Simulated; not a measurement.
The gradient vanishes at this geometry of [HfH(OH)2]+ (point group C2v).

```xyz
6

Hf     0.4061     0.0000     0.0717
O     -0.6593     0.0000     1.6250
H     -1.3856     0.0000     2.2700
O     -0.0627     0.0000    -1.7525
H     -0.5241     0.0000    -2.6073
H      2.2256     0.0000     0.3931
```
Charge +1, spin multiplicity 1.

Minimum or saddle, according to PBE/def2-TZVP with def2 ECPs, restricted?

First-order saddle, 294i cm⁻¹. Modes (cm⁻¹): 294i, 138, 365, 412, 540, 543, 557, 761, 762, 1737, 3746, 3753. The lowest imaginary mode moves mainly H6. Stepping along it and relaxing lowers the energy by 10.2 kcal/mol: the bonds are kept, in a shape that is pyramidal, angles summing to 309° (that point against this one: sorted bond angles differing by up to 20°), and the point group is then Cs (minimum). Spin–orbit coupling is left out, which matters for heavy atoms.
